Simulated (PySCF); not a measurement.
B3LYP has the VWN-RPA correlation part, as in Gaussian. 

Level of theory: B3LYP-D3(BJ)/def2-TZVP (PySCF).

```python
import json, numpy as np
from pyscf import gto, dft
from fastk import lowrank_exchange
atoms = """
Br     2.229412    -0.469945    -0.003385
Ga     0.000038     0.000010     0.000190
Br    -1.521582    -1.695488     0.031047
Br    -0.707868     2.165423    -0.027852
"""
def scf(charge, spin, dm0=None):
    mol = gto.M(atom=atoms, basis='def2-tzvp', ecp={}, charge=charge, spin=spin, verbose=4, max_memory=5040)
    mf = dft.KS(mol, xc='b3lyp').density_fit(auxbasis="def2-universal-jkfit")
    mf.disp = 'd3bj'
    mf.grids.level = 3
    mf.conv_tol = 1e-8
    mf.max_cycle = 60
    mf.kernel(dm0)
    if not mf.converged:
        mf = mf.newton().run(mf.mo_coeff, mf.mo_occ).undo_soscf()
    return mf
mf = scf(0, 0)
lowrank_exchange(mf)  # same exchange matrices as the stock routine, built faster for response steps
e, occ = np.ravel(mf.mo_energy), np.ravel(mf.mo_occ)
ev = 27.211386245988
occupied, empty = np.sort(e[occ > 0]) * ev, np.sort(e[occ == 0]) * ev
print("highest occupied levels (eV):", np.round(occupied[-6:], 3))
print("lowest empty levels (eV):", np.round(empty[:6], 3))
res = dict(converged=bool(mf.converged), energy=mf.e_tot, dispersion=float(mf.get_dispersion()) if mf.do_disp() else 0.0, nlc=bool(mf.do_nlc()), nao=mf.mol.nao, cycles=mf.cycles,
           occupied=occupied[-8:].tolist(), empty=empty[:8].tolist(), dipole=mf.dip_moment().tolist(), s2=float(mf.spin_square()[0]),
           mulliken=mf.mulliken_pop(verbose=3)[1].tolist(), meta_lowdin=mf.mulliken_meta(verbose=3)[1].tolist())
mf.grids = dft.gen_grid.Grids(mf.mol).set(level=1).build()  # coarser grid for the response steps
for singlet, n in ((True, 6), (False, 3)):
    td = mf.TDA(); td.singlet = singlet; td.nstates = n; td.conv_tol = 1e-4; td.kernel(); td.analyze(verbose=3)
    res["singlets" if singlet else "triplets"] = dict(e=(td.e * ev).tolist(), converged=np.ravel(td.converged).tolist(), f=td.oscillator_strength().tolist() if singlet else None)
dm = mf.make_rdm1()
res["vertical"] = []
for charge, spin in [(1, 1)]:
    ion = scf(charge, spin, np.array([dm / 2, dm / 2]) if dm.ndim == 2 else dm.sum(0))
    res["vertical"].append(dict(charge=charge, spin=spin, energy=ion.e_tot, converged=bool(ion.converged), s2=float(ion.spin_square()[0]), homo=float(np.ravel(ion.mo_energy)[np.ravel(ion.mo_occ) > 0].max() * ev)))
json.dump(res, open("result.json", "w"))
```

Output (fastk is a local helper that only speeds up exchange builds; the second block of atomic charges is the meta-Löwdin one):

```
nuclear repulsion = 1248.81414461183
number of shells = 64
number of NR pGTOs = 409
number of NR cGTOs = 192
basis = def2-tzvp
ecp = {}

******** <class 'pyscf.df.df_jk.DFRKS'> ********
method = DFRKS
initial guess = minao
damping factor = 0
level_shift factor = 0
DIIS = <class 'pyscf.scf.diis.CDIIS'>
diis_start_cycle = 1
diis_space = 8
diis_damp = 0
SCF conv_tol = 1e-08
SCF conv_tol_grad = None
SCF max_cycles = 60
direct_scf = False
XC library pyscf.dft.libxc version 7.1.2
    S. Lehtola, C. Steigemann, M. J. T. Oliveira, and M. A. L. Marques,  SoftwareX 7, 1–5 (2018)
XC functionals = b3lyp
    P. J. Stephens, F. J. Devlin, C. F. Chabalowski, and M. J. Frisch,  J. Phys. Chem. 98, 11623 (1994)
radial grids:
    Treutler-Ahlrichs [JCP 102, 346 (1995); DOI:10.1063/1.469408] (M4) radial grids

becke partition: Becke, JCP 88, 2547 (1988); DOI:10.1063/1.454033
grids dens level: 3
symmetrized grids: False
small_rho_cutoff = 0
Initial guess from minao.
tot grids = 82176
******** <class 'pyscf.df.df.DF'> ********
auxbasis = def2-universal-jkfit
Calc dispersion correction with DFTD3.
Parameters: xc=b3lyp, version=d3bj, atm=False
init E= -9644.29902329239
  HOMO = -0.322938618415484  LUMO = -0.104110983197516  gap/eV = 5.95460
cycle= 1 E= -9647.53549438571  delta_E= -3.24  |g|= 0.996  |ddm|= 2.23
  HOMO = -0.305330120430773  LUMO = -0.141981166960073  gap/eV = 4.44495
cycle= 2 E= -9647.38608971873  delta_E= 0.149  |g|= 1.41  |ddm|= 1.42
  HOMO = -0.30742766983333  LUMO = -0.0917033726315388  gap/eV = 5.87016
cycle= 3 E= -9647.63230895014  delta_E= -0.246  |g|= 0.201  |ddm|= 0.983
  HOMO = -0.308249268392816  LUMO = -0.0998259202413321  gap/eV = 5.67149
cycle= 4 E= -9647.63797508208  delta_E= -0.00567  |g|= 0.0347  |ddm|= 0.152
  HOMO = -0.309896166496632  LUMO = -0.0981412190216551  gap/eV = 5.76215
cycle= 5 E= -9647.63828686987  delta_E= -0.000312  |g|= 0.0113  |ddm|= 0.0466
  HOMO = -0.309675858463308  LUMO = -0.0985580364637046  gap/eV = 5.74481
cycle= 6 E= -9647.63832730361  delta_E= -4.04e-05  |g|= 0.000886  |ddm|= 0.0115
  HOMO = -0.30954700525427  LUMO = -0.0984363114782498  gap/eV = 5.74461
cycle= 7 E= -9647.63832746383  delta_E= -1.6e-07  |g|= 0.000173  |ddm|= 0.000982
  HOMO = -0.309563444831711  LUMO = -0.0984464799754257  gap/eV = 5.74479
cycle= 8 E= -9647.63832747038  delta_E= -6.56e-09  |g|= 1.61e-05  |ddm|= 0.000166
  HOMO = -0.309564645208692  LUMO = -0.098449811841804  gap/eV = 5.74473
Extra cycle  E= -9647.63832747024  delta_E= 1.46e-10  |g|= 2.8e-05  |ddm|= 4.37e-05
converged SCF energy = -9647.63832747024
highest occupied levels (eV): [-9.397 -8.769 -8.769 -8.738 -8.738 -8.424]
lowest empty levels (eV): [-2.679 -2.019  0.999  1.     2.15   3.302]
Calc dispersion correction with DFTD3.
Parameters: xc=b3lyp, version=d3bj, atm=False
Dipole moment(X, Y, Z, Debye):  0.00025,  0.00004,  0.00063
 ** Mulliken atomic charges  **
charge of    0Br =     -0.19269
charge of    1Ga =      0.57812
charge of    2Br =     -0.19271
charge of    3Br =     -0.19272
 ** Mulliken atomic charges  **
charge of    0Br =     -0.19867
charge of    1Ga =      0.59602
charge of    2Br =     -0.19868
charge of    3Br =     -0.19867
tot grids = 29416

******** <class 'pyscf.tdscf.rks.TDA'> for <class 'pyscf.df.df_jk.DFRKS'> ********
nstates = 6 singlet
deg_eia_thresh = 1.000e-03
wfnsym = None
conv_tol = 0.0001
eigh lindep = 1e-12
eigh level_shift = 0
eigh max_cycle = 100

Excitation energies (eV)
[4.7521823  5.02772367 5.02780569 5.17967614 5.17970641 5.3547284 ]

** Singlet excitation energies and oscillator strengths **
Excited State   1:      4.75218 eV    260.90 nm  f=0.0000
Excited State   2:      5.02772 eV    246.60 nm  f=0.0000
Excited State   3:      5.02781 eV    246.60 nm  f=0.0000
Excited State   4:      5.17968 eV    239.37 nm  f=0.0385
Excited State   5:      5.17971 eV    239.37 nm  f=0.0384
Excited State   6:      5.35473 eV    231.54 nm  f=0.0000

******** <class 'pyscf.tdscf.rks.TDA'> for <class 'pyscf.df.df_jk.DFRKS'> ********
nstates = 3 triplet
deg_eia_thresh = 1.000e-03
wfnsym = None
conv_tol = 0.0001
eigh lindep = 1e-12
eigh level_shift = 0
eigh max_cycle = 100

Excitation energies (eV)
[4.42220044 4.72669426 4.7267601 ]

** Triplet excitation energies and oscillator strengths **
Excited State   1:      4.42220 eV    280.37 nm  f=0.0000
Excited State   2:      4.72669 eV    262.31 nm  f=0.0000
Excited State   3:      4.72676 eV    262.30 nm  f=0.0000

nuclear repulsion = 1248.81414461183
number of shells = 64
number of NR pGTOs = 409
number of NR cGTOs = 192
basis = def2-tzvp
ecp = {}

******** <class 'pyscf.df.df_jk.DFUKS'> ********
method = DFUKS
initial guess = minao
damping factor = 0
level_shift factor = 0
DIIS = <class 'pyscf.scf.diis.CDIIS'>
diis_start_cycle = 1
diis_space = 8
diis_damp = 0
SCF conv_tol = 1e-08
SCF conv_tol_grad = None
SCF max_cycles = 60
direct_scf = False
number electrons alpha = 68  beta = 67
XC library pyscf.dft.libxc version 7.1.2
    S. Lehtola, C. Steigemann, M. J. T. Oliveira, and M. A. L. Marques,  SoftwareX 7, 1–5 (2018)
XC functionals = b3lyp
    P. J. Stephens, F. J. Devlin, C. F. Chabalowski, and M. J. Frisch,  J. Phys. Chem. 98, 11623 (1994)
radial grids:
    Treutler-Ahlrichs [JCP 102, 346 (1995); DOI:10.1063/1.469408] (M4) radial grids

becke partition: Becke, JCP 88, 2547 (1988); DOI:10.1063/1.454033
grids dens level: 3
symmetrized grids: False
small_rho_cutoff = 0
tot grids = 82176
******** <class 'pyscf.df.df.DF'> ********
auxbasis = def2-universal-jkfit
Calc dispersion correction with DFTD3.
Parameters: xc=b3lyp, version=d3bj, atm=False
init E= -9647.63832747024
  alpha nocc = 68  HOMO = -0.309564439313869  LUMO = -0.0984453458938415
  beta  nocc = 67  HOMO = -0.321101622098059  LUMO = -0.309564439313873

WARN: HOMO -0.309564439313869 >= LUMO -0.309564439313873

cycle= 1 E= -9647.23753133483  delta_E= 0.401  |g|= 0.15  |ddm|= 0.66
  alpha nocc = 68  HOMO = -0.547236458934899  LUMO = -0.312804495183683
  beta  nocc = 67  HOMO = -0.533523271782436  LUMO = -0.492647748568714
  HOMO = -0.533523271782  LUMO = -0.492647748569  gap/eV = 1.11228
cycle= 2 E= -9647.24742671552  delta_E= -0.0099  |g|= 0.145  |ddm|= 0.395
  alpha nocc = 68  HOMO = -0.523458103305181  LUMO = -0.292398024471005
  beta  nocc = 67  HOMO = -0.508244823663951  LUMO = -0.466610108270713
  HOMO = -0.508244823664  LUMO = -0.466610108271  gap/eV = 1.13294
cycle= 3 E= -9647.25413284409  delta_E= -0.00671  |g|= 0.0185  |ddm|= 0.12
  alpha nocc = 68  HOMO = -0.517807821369198  LUMO = -0.286040606464063
  beta  nocc = 67  HOMO = -0.501451820358797  LUMO = -0.459701005548715
  HOMO = -0.501451820359  LUMO = -0.459701005549  gap/eV = 1.13610
cycle= 4 E= -9647.25423903151  delta_E= -0.000106  |g|= 0.00888  |ddm|= 0.0242
  alpha nocc = 68  HOMO = -0.517584897906809  LUMO = -0.286625858402671
  beta  nocc = 67  HOMO = -0.501033283508671  LUMO = -0.459191539488606
  HOMO = -0.501033283509  LUMO = -0.459191539489  gap/eV = 1.13857
cycle= 5 E= -9647.25424527307  delta_E= -6.24e-06  |g|= 0.00678  |ddm|= 0.0134
  alpha nocc = 68  HOMO = -0.517467366764078  LUMO = -0.28637494121593
  beta  nocc = 67  HOMO = -0.500800294377977  LUMO = -0.459012844849318
  HOMO = -0.500800294378  LUMO = -0.459012844849  gap/eV = 1.13709
cycle= 6 E= -9647.25424019773  delta_E= 5.08e-06  |g|= 0.00617  |ddm|= 0.0163
  alpha nocc = 68  HOMO = -0.517852959899799  LUMO = -0.286307926163573
  beta  nocc = 67  HOMO = -0.501004242219936  LUMO = -0.458982944176183
  HOMO = -0.50100424222  LUMO = -0.458982944176  gap/eV = 1.14346
cycle= 7 E= -9647.25427030695  delta_E= -3.01e-05  |g|= 0.000744  |ddm|= 0.0101
  alpha nocc = 68  HOMO = -0.517903774376247  LUMO = -0.286365257589085
  beta  nocc = 67  HOMO = -0.501022237372343  LUMO = -0.458972072366916
  HOMO = -0.501022237372  LUMO = -0.458972072367  gap/eV = 1.14424
cycle= 8 E= -9647.25427061821  delta_E= -3.11e-07  |g|= 0.000212  |ddm|= 0.000962
  alpha nocc = 68  HOMO = -0.517908779428169  LUMO = -0.286386759902256
  beta  nocc = 67  HOMO = -0.501026789453402  LUMO = -0.458975787299632
  HOMO = -0.501026789453  LUMO = -0.4589757873  gap/eV = 1.14427
cycle= 9 E= -9647.2542706144  delta_E= 3.81e-09  |g|= 0.000182  |ddm|= 0.000434
  alpha nocc = 68  HOMO = -0.517917445403573  LUMO = -0.286388385263066
  beta  nocc = 67  HOMO = -0.501032937181138  LUMO = -0.45897915043714
  HOMO = -0.501032937181  LUMO = -0.458979150437  gap/eV = 1.14434
cycle= 10 E= -9647.2542706299  delta_E= -1.55e-08  |g|= 0.000116  |ddm|= 0.000417
  alpha nocc = 68  HOMO = -0.517922552255453  LUMO = -0.286382327302174
  beta  nocc = 67  HOMO = -0.501033679968801  LUMO = -0.458977265475826
  HOMO = -0.501033679969  LUMO = -0.458977265476  gap/eV = 1.14441
cycle= 11 E= -9647.25427064056  delta_E= -1.07e-08  |g|= 5.43e-06  |ddm|= 0.000174
  alpha nocc = 68  HOMO = -0.517922643545971  LUMO = -0.286382737141114
  beta  nocc = 67  HOMO = -0.501033451761304  LUMO = -0.458976993145087
  HOMO = -0.501033451761  LUMO = -0.458976993145  gap/eV = 1.14441
cycle= 12 E= -9647.2542706406  delta_E= -3.64e-11  |g|= 2.04e-06  |ddm|= 9.47e-06
  alpha nocc = 68  HOMO = -0.517922965348351  LUMO = -0.286383010669543
  beta  nocc = 67  HOMO = -0.501033742619699  LUMO = -0.458977295399284
  HOMO = -0.50103374262  LUMO = -0.458977295399  gap/eV = 1.14441
Extra cycle  E= -9647.2542706406  delta_E= -1.82e-12  |g|= 1.72e-06  |ddm|= 2.83e-06
converged SCF energy = -9647.2542706406  <S^2> = 0.75352446  2S+1 = 2.0035214
```

Cost: about 2.2 core-minutes (a rough figure).
